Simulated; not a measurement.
Reactions of C3H9BSi, SMILES `C[SiH]1BCC1`.

Gas-phase electronic energies from the program, PBE0-D4/def2-TZVP geometries. CCSD(T)/CBS is the MP2 limit (def2-TZVPP, def2-QZVPP) plus CCSD(T) − MP2 in def2-TZVPP, frozen cores. This one scheme is used for every species. Double bonds are as drawn, so ΔE can hold a change between cis and trans. For As, Ge outer-core shells are correlated without core-valence functions, which leaves a few kJ/mol of doubt a bond. Scalar relativity is left out up to krypton. Each species was taken in one conformer, which may not be the lowest.

Order these by ΔE at CCSD(T)/CBS, lowest first. (An estimate is asked.)
A. `C[SiH]1BCC1` + `C[AsH]C` → trimethylarsine + `B1CC[SiH2]1`
B. `C[SiH]1BCC1` + `[NH2][ZnH]` → `C[NH][ZnH]` + `B1CC[SiH2]1`
C. `C[SiH]1BCC1` + `[SiH3]/C=C/[SiH3]` → `B1CC[SiH2]1` + `C[SiH2]/C=C/[SiH3]`
D. `C[SiH]1BCC1` + `[F][Ge]([SiH3])([SH])[Cl]` → `S[SiH]1BCC1` + `[CH3][Ge]([F])([SiH3])[Cl]`

D (-15.9 kJ/mol), C (-3.5 kJ/mol), A (+15.9 kJ/mol), B (+89.5 kJ/mol).

Largest T1 diagnostic: 0.016, for `[NH2][ZnH]`.

Wall-clock times of runs on species here: CCSD(T)/def2-TZVPP single point (9 runs), 3.7 s to 6.1 min each. They ran on 2 to 4 threads of various AMD EPYC, Arm Neoverse and Intel Xeon processors (where recorded), plus one NVIDIA H100 GPU for 2 of the runs. Some shared hosts and GPUs; development build.
